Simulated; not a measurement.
Reactions of `CS[SiH]`.

Gas-phase electronic energies from the program, PBE0-D4/def2-TZVP geometries. CCSD(T)/CBS is the MP2 limit (def2-TZVPP, def2-QZVPP) plus CCSD(T) − MP2 in def2-TZVPP, frozen cores. This one scheme is used for every species, atoms too. No spin–orbit coupling; open shells (•) take unrestricted orbitals. Spin–orbit coupling would lower the free atoms: a little for C, S, Si. Bonds to Mg are less sure, by a few kJ/mol each and by 10 to 20 or more in all where they break to atoms, as the def2 sets lack core-valence functions. Each species was taken in one conformer, which may not be the lowest.

| reaction | HF/CBS(def2) (kJ/mol) | CCSD(T)/CBS(def2) (kJ/mol) |
| --- | --- | --- |
| `CS[SiH]` → `[SiH3]C=S` | 39 | 51 |
| `CS[SiH]` → C• + 4 H• + S• + Si• | 1659 | 2291 |
| `CS[SiH]` + CH₃OH → `CO[SiH]` + CH₃SH | -29 | -8 |
| `CS[SiH]` + `CC[SiH](Cl)O[SiH3]` → `CS[Si]Cl` + `CC[SiH2]O[SiH3]` | 3 | -1 |
| `CS[SiH]` + `[SiH3]N[SiH3]` → `[SiH]N([SiH3])[SiH3]` + CH₃SH | 12 | 15 |
| `CS[SiH]` + `C[SiH](N)Cl` → `C[SiH]` + `CS[SiH](N)Cl` | 75 | 81 |
| `CS[SiH]` + `BF` → `F[SiH]` + `BSC` | 9 | 10 |
| `CS[SiH]` + `[SH][Mg][SH]` → `[SiH]S` + `C[S][Mg][SH]` | 22 | 26 |
| `CS[SiH]` + `FCN[SiH3]` → `CN([SiH3])CF` + `[SiH]S` | 21 | 24 |
| `CS[SiH]` + `CC(C)OB(O)Cl` → `CC(C)O[SiH]` + `CSB(O)Cl` | 53 | 51 |

Largest T1 diagnostic: 0.016, for `[SiH]S`.

Wall times of runs on species here: PBE0-D4/def2-TZVP vibrational analysis (19 runs), 2.1 s to 5.3 min each. They ran on 2 to 4 threads of various AMD EPYC, Arm Neoverse and Intel Xeon processors (where recorded), plus one NVIDIA H100 GPU for 3 of the runs. Some shared hosts and GPUs; development build.
